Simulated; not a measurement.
The numbers below are computed, except where a source is named.
Task: The mean radii <r> (bohr) of the occupied orbitals of an atom or ion are listed with their occupations. Level of theory: scalar-relativistic Kohn-Sham, LDA (Slater exchange, VWN5 correlation), spin-polarised, spherical densities, finite nucleus; Fermi nuclear charge, rms radius of each element as measured or else 0.836 A^(1/3) + 0.57 fm (a radial shooting solver on a logarithmic mesh with Libxc functionals).

orbital  occ.      <r>
1s          2  0.01550
2s          2  0.06298

Name the element and its charge. Open shells, if any, are filled with parallel spins first.

Result: Z = 84, polonium, charge +80: Po80+ in [He] 2s2. The 1s radius gives Z: for a bare nucleus <r> = (2 gamma + 1)/(2Z) with gamma = sqrt(1 - (Z/c)^2), 0.01536 bohr for Z = 84, and screening makes it slightly larger (0.01550 here). The occupations add up to 4, and the charge is Z minus that.

Timing: the run behind this took 0.03 s (wall time) on one thread (processor not recorded).
